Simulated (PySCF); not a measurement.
C2H3, charge +1, singlet, at a GFN2-xTB geometry (a state made from the parent by changing its charge).

The PySCF input:
```python
from pyscf import gto, scf, dft

mol = gto.Mole()
mol.atom = '''
    C     0.67175105   -0.09177650    0.01549365
    C    -0.55011152    0.07515777   -0.01268809
    H     1.73358218   -0.23684682    0.03998434
    H    -1.11487650    1.01897035   -0.05483287
    H    -1.34854289   -0.68241113   -0.00198485
'''
mol.basis = 'sto-3g'
mol.charge = 1
mol.verbose = 4
mol.build()

mf = dft.RKS(mol)
mf.xc = 'lda,vwn'
mf.kernel()
mf.analyze()
```

What does this run give for the number of basis functions, HOMO energy, total energy, nuclear repulsion energy, HOMO-LUMO gap?


| Property | Value |
|---|---|
| number of basis functions | 13 |
| HOMO energy | -15.59 eV |
| total energy | -75.891098 Ha |
| nuclear repulsion energy | 29.2166 Eh |
| HOMO-LUMO gap | 3.57 eV |
